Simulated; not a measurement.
`P[SiH2][AlH][Cl]` + `C=C(O)O` → `[AlH2][SiH2]P` + `OC(O)=CCl`  (formal exchange of groups at the Al–Cl bond)

Calculated with an electronic-structure code (gas phase, PBE0-D4/def2-TZVP geometries, no zero-point term in ΔE). CCSD(T)/CBS is the MP2 limit (def2-TZVPP, def2-QZVPP) plus CCSD(T) − MP2 in def2-TZVPP, frozen cores. Functionals use def2-TZVPP. B3LYP here is the variant with VWN-RPA as its local correlation; programs differ in this. HSE06 is defined as in plane-wave codes. Each species was taken in one conformer, which may not be the lowest.

| level | ΔE (kJ/mol) | difference from CCSD(T)/CBS |
| --- | --- | --- |
| LDA (SPW92) | 217.7 | -21.3 |
| PBE-D4 | 225.0 | -14.0 |
| revPBE-D4 | 221.7 | -17.3 |
| BLYP-D4 | 229.4 | -9.6 |
| r2SCAN-D4 | 239.1 | 0.1 |
| B97M-V | 231.0 | -8.0 |
| PBE0-D4 | 231.1 | -7.9 |
| B3LYP-D4 | 234.9 | -4.1 |
| r2SCAN0-D4 | 241.2 | 2.2 |
| HSE06-D4 | 231.4 | -7.6 |
| CAM-B3LYP-D4 | 234.9 | -4.1 |
| ωB97X-V | 231.2 | -7.8 |
| ωB97M-V | 235.7 | -3.3 |
| B2PLYP | 238.5 | -0.5 |
| PBE-QIDH | 237.5 | -1.5 |
| PBE | 225.4 | -13.6 |
| revPBE | 226.9 | -12.1 |
| BLYP | 231.3 | -7.7 |
| r2SCAN | 239.1 | 0.1 |
| PBE0 | 231.2 | -7.8 |
| r2SCANh | 239.9 | 0.9 |
| r2SCAN0 | 241.0 | 2.0 |
| HSE06 | 231.4 | -7.6 |
| BHLYP | 242.2 | 3.2 |
| CAM-B3LYP | 234.7 | -4.3 |
| LC-ωPBE | 231.0 | -8.0 |
| RPA@PBE/def2-TZVPP | 226.9 | -12.1 |
| MP2/def2-SVP | 238.7 | -0.3 |
| CCSD/def2-SVP | 236.9 | -2.1 |
| CCSD(T)/def2-SVP | 234.4 | -4.6 |
| HF/def2-TZVPP | 249.4 | 10.4 |
| MP2/def2-TZVPP | 241.3 | 2.3 |
| SCS-MP2/def2-TZVPP | 238.3 | -0.7 |
| CCSD/def2-TZVPP | 239.1 | 0.1 |
| CCSD(T)/def2-TZVPP | 236.4 | -2.6 |
| HF/def2-QZVPP | 249.2 | 10.2 |
| MP2/def2-QZVPP | 242.7 | 3.7 |
| SCS-MP2/def2-QZVPP | 240.1 | 1.1 |
| MP2/CBS(def2) | 243.9 | 4.9 |
| CCSD/CBS(def2) | 241.7 | 2.7 |
| CCSD(T)/CBS | 239.0 | 0 |

Largest T1 diagnostic among the species: 0.014.

From PBE to PBE0 (25 % exact exchange), in def2-TZVPP and without D4, ΔE moves by +5.8 kJ/mol. Leaving LDA and LC-ωPBE aside and taking each functional with its dispersion term where it has one, the values, not all of them listed here, spread over 21.3 kJ/mol, from revPBE-D4 to BHLYP-D4. LDA lies −7.7 kJ/mol from PBE without D4.

CCSD(T)/CBS has its own doubt, a few kJ/mol and more with outer-core shells, so smaller differences from it don't rank the levels.

Wall-clock times of runs on species here (8 to 9 atoms): BLYP-D4/def2-TZVPP single point (4 runs), 0.95 to 2.5 s each; PBE-D4/def2-TZVPP single point (4 runs), 1.1 to 2.7 s each; PBE0-D4/def2-TZVPP single point (4 runs), 1.1 to 3.3 s each; B3LYP-D4/def2-TZVPP single point (4 runs), 1.5 to 5.5 s each; MP2/def2-QZVPP single point (4 runs), 8 to 22 s each; PBE0-D4/def2-TZVP vibrational analysis (4 runs), 39 s to 2.1 min each. They ran on 2 to 4 threads of various AMD EPYC, Arm Neoverse and Intel Xeon processors (where recorded). Some hosts were shared with other jobs. The program was a development build.
